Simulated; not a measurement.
Values are calculated unless marked as measured or tabulated.
Species: Zn2+. Configuration: [Ar] 3d10. Level of theory: Dirac Kohn-Sham, LDA (Slater exchange, VWN5 correlation), spin-unpolarised, spherical densities, finite nucleus; Fermi nuclear charge, rms radius 3.9283 fm (a radial shooting solver on a logarithmic mesh with Libxc functionals).

Spin-orbit splittings of the eigenvalues, e(l+1/2) - e(l-1/2), with zeta = 2 splitting/(2l+1) and mean radii in bohr:

| shell | occ. | splitting (eV) | zeta (eV) | <r> j=l-1/2 | <r> j=l+1/2 |
|---|---|---|---|---|---|
| 2p | 6 | 23.83 | 15.88 | 0.1961 | 0.1995 |
| 3p | 6 | 3.069 | 2.046 | 0.7073 | 0.7183 |
| 3d | 10 | 0.3648 | 0.1459 | 0.8760 | 0.8827 |
| 4p | 0 | 0.2016 | 0.1344 | 2.635 | 2.665 |

Time and hardware: the run behind this took 0.07 s of wall time on one thread (processor not recorded).
